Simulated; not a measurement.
Someone proposes this structure and relaxes it. TiF4 (intended: bonds Ti1–F2, Ti1–F3, Ti1–F4, Ti1–F5), all coordinates scaled by 1.25.

```xyz
5

Ti     0.0000     0.0000     0.0000
F      1.3772     0.9944    -1.2595
F      1.0405    -1.3364     1.2661
F     -1.3826    -1.0799    -1.1808
F     -1.0351     1.4219     1.1741
```
Charge 0, spin multiplicity 3.

Q: What does the optimisation end at, by B3LYP (VWN5)/def2-TZVP, unrestricted?

A: After 19 energy evaluations the energy has fallen by 2.97 eV and the intended bonds are there. The end point (C2v): minimum.

Final geometry:
```xyz
5

Ti     0.0014     0.0126     0.3377
F      0.7460     0.5781    -1.3974
F      1.0029    -1.1437     1.2413
F     -0.7597    -0.6828    -1.3421
F     -0.9906     1.2357     1.1604
```

At the end point <S²> = 2.01. The multiplicity was held at 3; other spin states were not computed. TiF4 is a d0 compound with a closed-shell, tetrahedral singlet ground state, so this triplet is an excited state (fluorine-to-titanium charge transfer), and the C2v shape belongs to that state. Bonds are judged by distance (1.2 times the sum of covalent radii, 1.32 for bridging hydrogen, 1.5 where pieces are held stiffly; atoms across a flat four-ring of two O, N, S or halogen bridges, and doubly bridged s-block atoms, are not joined).
